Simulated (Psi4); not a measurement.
ClSi, charge +1, singlet, at a GFN2-xTB geometry (a state made from the parent by changing its charge), atoms displaced at random by about 0.02 Å a coordinate; B3LYP/6-31G* in Psi4.

Input for Psi4:
```
memory 2 GB

molecule {
1 1
Si    0.02827197   -0.01451001   -1.08088866
Cl    0.00281004   -0.02325395    0.89612254
}

set {
  basis 6-31g*
  g_convergence gau_loose
}

optimize('b3lyp')
print_variables()
```

**Question.** What does Psi4 print? Leave out banner, timings and long lists.

**Answer.** 
```
gradient() will perform analytic gradient computation.

   => Loading Basis Set <=

    Name: 6-31G*
    Role: ORBITAL
    Keyword: BASIS

         ---------------------------------------------------------
                                   SCF
               by Justin Turney, Rob Parrish, Andy Simmonett
                          and Daniel G. A. Smith
                              RKS Reference
         ---------------------------------------------------------

  ==> Geometry <==

    Molecular point group: c2v
    Full point group: C_inf_v

    Geometry (in Angstrom), charge = 1, multiplicity = 1:

       Center              X                  Y                   Z               Mass
    ------------   -----------------  -----------------  -----------------  -----------------
         SI          -0.000000000000     0.000000000000    -1.098409197645    27.976926534650
         CL           0.000000000000     0.000000000000     0.878785292356    34.968852682000

  Running in c2v symmetry.

  Rotational constants: A = ************  B =      0.27745  C =      0.27745 [cm^-1]
  Rotational constants: A = ************  B =   8317.70751  C =   8317.70751 [MHz]
  Nuclear repulsion =   63.698425610814525

  Charge       = 1
  Multiplicity = 1
  Electrons    = 30
  Nalpha       = 15
  Nbeta        = 15

  ==> Algorithm <==

  SCF Algorithm Type is DF.
  DIIS enabled.
  MOM disabled.
  Fractional occupation disabled.
  Guess Type is SAD.
  Energy threshold   = 1.00e-08
  Density threshold  = 1.00e-08
  Integral threshold = 1.00e-12

  ==> Primary Basis <==

  Basis Set: 6-31G*
    Blend: 6-31G*
    Number of shells: 16
    Number of basis functions: 38
    Number of Cartesian functions: 38
    Spherical Harmonics?: false
    Max angular momentum: 2

  ==> DFT Potential <==

   => LibXC <=

    Version 7.1.2
    S. Lehtola, C. Steigemann, M. J. T. Oliveira, and M. A. L. Marques,  SoftwareX 7, 1–5 (2018) (10.1016/j.softx.2017.11.002)

   => Composite Functional: B3LYP <=

    B3LYP Hyb-GGA Exchange-Correlation Functional

    P. J. Stephens, F. J. Devlin, C. F. Chabalowski, and M. J. Frisch,  J. Phys. Chem. 98, 11623 (1994) (10.1021/j100096a001)

    Deriv               =              1
    GGA                 =           TRUE
    Meta                =          FALSE

    Exchange Hybrid     =           TRUE
    MP2 Hybrid          =          FALSE

   => Exchange Functionals <=

    0.0800   Slater exchange
    0.7200         Becke 88

   => Exact (HF) Exchange <=

[...]
  @DF-RKS Final Energy:  -749.38623811407444
    Total Energy =                       -749.3862381140744446
[...]

    			-----------------------------------------

	                            ===> Fragment 1 <==

	 Z (Atomic Numbers)          Masses                          Geom
	      14.000000            27.976927          0.00000000  0.00000000 -2.07569256
	      17.000000            34.968853          0.00000000 -0.00000000  1.66066353

	 - Coordinate -           - BOHR/RAD -       - ANG/DEG -
	 R(1,2)           =         3.736356           1.977194

	        --- Internal Coordinate Step in ANG or DEG, aJ/ANG or AJ/DEG ---
	-------------------------------------------------------------------------------
	           Coordinate      Previous         Force          Change          New
	           ----------      --------        ------          ------        ------
	               R(1,2)       1.97719        0.01026        0.00177       1.97896
	-------------------------------------------------------------------------------

	                                 ==> Convergence Check <==

	Measures of convergence in internal coordinates in au.

	Criteria marked as inactive (o), active & met (*), and active & unmet ( ).

	----------------------------------------------------------------------------------------------~
	   Step    Total Energy     Delta E     Max Force     RMS Force      Max Disp      RMS Disp   ~
	----------------------------------------------------------------------------------------------~
	  Convergence Criteria              o    2.50e-03 *    1.70e-03 *    1.00e-02 *    6.70e-03 *~
	----------------------------------------------------------------------------------------------~
	     1    -749.38623811   -7.49e+02 o    1.25e-03 *    1.25e-03 *    3.34e-03 *    3.34e-03 *  ~
	----------------------------------------------------------------------------------------------

Next Geometry in Ang
	Fragment 1 (Ang)

	   Si   0.0000000000   0.0000000000  -1.0992919129
	   Cl   0.0000000000  -0.0000000000   0.8796680076

    Final optimized geometry and variables:
    Molecular point group: c2v
    Full point group: C_inf_v

    Geometry (in Angstrom), charge = 1, multiplicity = 1:

    SI           0.000000000000     0.000000000000    -1.098409197645
    CL          -0.000000000000     0.000000000000     0.878785292356

  Variable Map:
  ----------------------------------------------------------------------------
[...]
  Array Variable Map:
  ----------------------------------------------------------------------------
[...]
Optimizer: Optimization complete!
```
